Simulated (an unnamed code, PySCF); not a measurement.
Energy difference 2 R1 → P1 + P2, each structure at its B3LYP-D3(BJ)/def2-SVP stationary point, reached from a drawn start (curvature not checked).
R1, B3H6N3 (SMILES B1NBNBN1) (charge 0, multiplicity 1, Z-matrix in Å and degrees):
```
N
H 1 1.0130
B 1 1.4294 2 118.63
B 1 1.4294 2 118.63 3 180.00
N 3 1.4294 1 117.26 2 180.00
H 5 1.0130 3 118.63 1 180.00
N 4 1.4294 1 117.26 2 180.00
H 7 1.0130 4 118.63 1 180.00
B 5 1.4294 6 118.63 3 180.00
H 3 1.2072 1 121.37 2 0.00
H 4 1.2072 1 121.37 2 0.00
H 9 1.2072 5 121.37 6 0.00
```
P1, B6H10N6 (SMILES B1NBN(B2NBNBN2)BN1) (charge 0, multiplicity 1):
```xyz
22

B     -0.72822     0.00000     0.00000
N     -1.48776     1.19789     0.21790
H     -0.98610     2.06397     0.37102
B     -2.91322     1.23044     0.22359
H     -3.51181     2.26302     0.40928
N     -3.60532     0.00000     0.00000
H     -4.61781     0.00000     0.00000
B     -2.91322    -1.23044    -0.22359
H     -3.51181    -2.26302    -0.40928
N     -1.48776    -1.19789    -0.21790
H     -0.98610    -2.06397    -0.37102
B      1.48655     1.09742     0.57263
H      0.92631     2.04104     1.07621
N      0.74639     0.00000     0.00000
B      1.48655    -1.09742    -0.57263
H      0.92631    -2.04104    -1.07621
N      2.91224    -1.07425    -0.56171
H      3.40673    -1.85536    -0.97592
B      3.66614     0.00000     0.00000
H      4.87216     0.00000     0.00000
N      2.91224     1.07425     0.56171
H      3.40673     1.85536     0.97592
```
P2: H2 (SMILES [H][H]), charge 0, multiplicity 1.

P less R. No zero-point or thermal terms. One arrangement of each flexible species, with no search for the lowest.

Correlated levels freeze the cores. CBS(a, b) extrapolates the correlation energy as X⁻³ and adds the Hartree–Fock energy of set b.

Programs: unnamed code (Gaussian basis) for Hartree–Fock, density functionals and correlated methods; PySCF for the D3/D4 terms. Each number belongs to the level named beside it.

PBE/def2-TZVPP gives -255.1 meV for the reaction energy.

Task: Predict the shift from PBE, with its sign, for: PBE-D3(BJ)/def2-TZVPP, r2SCAN/def2-TZVPP, PBE0/def2-TZVPP, wB97M-V/def2-TZVPP, MP2/CBS(cc-pVTZ, cc-pVQZ), MP2/CBS(cc-pVTZ, cc-pVQZ) + ΔCCSD(T)/cc-pVDZ.

Result: PBE-D3(BJ)/def2-TZVPP -107.0; r2SCAN/def2-TZVPP -110.0; PBE0/def2-TZVPP -13.1; wB97M-V/def2-TZVPP -138.3; MP2/CBS(cc-pVTZ, cc-pVQZ) -225.9; MP2/CBS(cc-pVTZ, cc-pVQZ) + ΔCCSD(T)/cc-pVDZ -158.5 meV. 0 of 6 lie above PBE; the widest gap is to MP2/CBS(cc-pVTZ, cc-pVQZ).

The unnamed code is a quantum-chemistry and plane-wave program.
